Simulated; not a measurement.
Hs+, configuration [Rn] 5f14 6d5 7s2 (the NIST ground configuration).

Method: scalar-relativistic Kohn-Sham, BP86, spin-polarised, spherical densities, finite nucleus; open shells are filled with parallel spins first (spin-orbit coupling, left out, can overturn this in heavy ions); Fermi nuclear charge, rms radius 5.97 fm (estimated from 0.836 A^(1/3) + 0.57 fm); computed with a radial shooting solver on a logarithmic mesh with Libxc functionals.

Energy parts (eV):
total: -1157260.02
kinetic: 1486277.30
electron-nucleus: -3042435.46
Hartree: 416305.63
exchange-correlation: -17407.48

Orbitals (lengths in bohr, moments of r in powers of bohr):
| orbital | occ. | eigenvalue (eV) | <1/r> |
|---|---|---|---|
| 1s up | 1 | -174149.8 | 170.6 |
| 1s down | 1 | -174149.8 | 170.6 |
| 2s up | 1 | -34829.67 | 40.31 |
| 2s down | 1 | -34829.53 | 40.31 |
| 2p up | 3 | -26840.62 | 29.84 |
| 2p down | 3 | -26840.50 | 29.84 |
| 3s up | 1 | -9240.432 | 14.50 |
| 3s down | 1 | -9240.386 | 14.50 |
| 3p up | 3 | -7096.277 | 11.65 |
| 3p down | 3 | -7096.230 | 11.65 |
| 3d up | 5 | -5689.373 | 10.56 |
| 3d down | 5 | -5689.282 | 10.56 |
| 4s up | 1 | -2585.506 | 6.352 |
| 4s down | 1 | -2585.397 | 6.352 |
| 4p up | 3 | -1890.489 | 5.269 |
| 4p down | 3 | -1890.392 | 5.268 |
| 4d up | 5 | -1354.560 | 4.727 |
| 4d down | 5 | -1354.443 | 4.727 |
| 4f up | 7 | -841.7841 | 4.376 |
| 4f down | 7 | -841.6734 | 4.376 |
| 5s up | 1 | -647.9591 | 2.990 |
| 5s down | 1 | -647.6931 | 2.990 |
| 5p up | 3 | -419.4539 | 2.478 |
| 5p down | 3 | -419.2225 | 2.477 |
| 5d up | 5 | -228.2007 | 2.104 |
| 5d down | 5 | -227.9729 | 2.104 |
| 5f up | 7 | -53.0414 | 1.625 |
| 5f down | 7 | -52.4921 | 1.633 |
| 6s up | 1 | -115.0222 | 1.316 |
| 6s down | 1 | -113.8693 | 1.325 |
| 6p up | 3 | -57.8787 | 1.007 |
| 6p down | 3 | -55.6826 | 1.019 |
| 6d up | 5 | -15.3129 | 0.6596 |
| 6d down | 0 | -12.5108 | 0.6494 |
| 7s up | 1 | -16.6625 | 0.4937 |
| 7s down | 1 | -14.4386 | 0.4719 |

The highest occupied level is 7s down at -14.439 eV. The density falls to 0.001 e/bohr^3 at r = 4.29 bohr. Summed over all electrons, <r^2> = 71.35 bohr^2, which gives a Langevin (diamagnetic) susceptibility term of -56.5 x 10^-6 cm^3/mol. For comparison, the ionisation energy in NIST's Atomic Spectra Database is 18.2 eV (semi-empirical). In exact Kohn-Sham theory the highest level is minus the ionisation energy, but local and semilocal functionals leave it too shallow, through self-interaction and a potential that decays too fast; potentials with the right tail come closer. The spin density at the nucleus is -7.1 e/bohr^3 (1s -0.4, 2s -9.4, 3s 3.5, 4s 5.9, 5s 0.5, 6s -152.1, 7s 144.8). The electron density at the nucleus is 2.822e+07 e/bohr^3 (large components only).

The calculation behind this took 0.47 s of wall time on one thread (processor not recorded).
